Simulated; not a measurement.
The mean radii <r> (bohr) of the occupied orbitals of an atom or ion are listed with their occupations. Calculated with a radial shooting solver on a logarithmic mesh with Libxc functionals: Dirac Kohn-Sham, relativistic LDA (MacDonald-Vosko exchange, VWN5 correlation), spin-unpolarised, spherical densities, finite nucleus; Fermi nuclear charge, rms radius of each element as measured or else 0.836 A^(1/3) + 0.57 fm.

orbital  occ.      <r>
1s1/2       2  0.01330
2s1/2       2  0.05469
2p1/2       2  0.04413
2p3/2       4  0.05439
3s1/2       2   0.1372
3p1/2       2   0.1279
3p3/2       4   0.1441
3d3/2       4   0.1229

Name the element and its charge. Open shells, if any, fill j = l - 1/2 first.

Answer. Z = 94, plutonium, charge +72: Pu72+ in [Ar] 3d4. The 1s radius gives Z: for a bare nucleus <r> = (2 gamma + 1)/(2Z) with gamma = sqrt(1 - (Z/c)^2), 0.01306 bohr for Z = 94, and screening makes it slightly larger (0.01330 here). The occupations add up to 22, and the charge is Z minus that.

Run time: the run behind this took 0.06 s on one thread (processor not recorded).
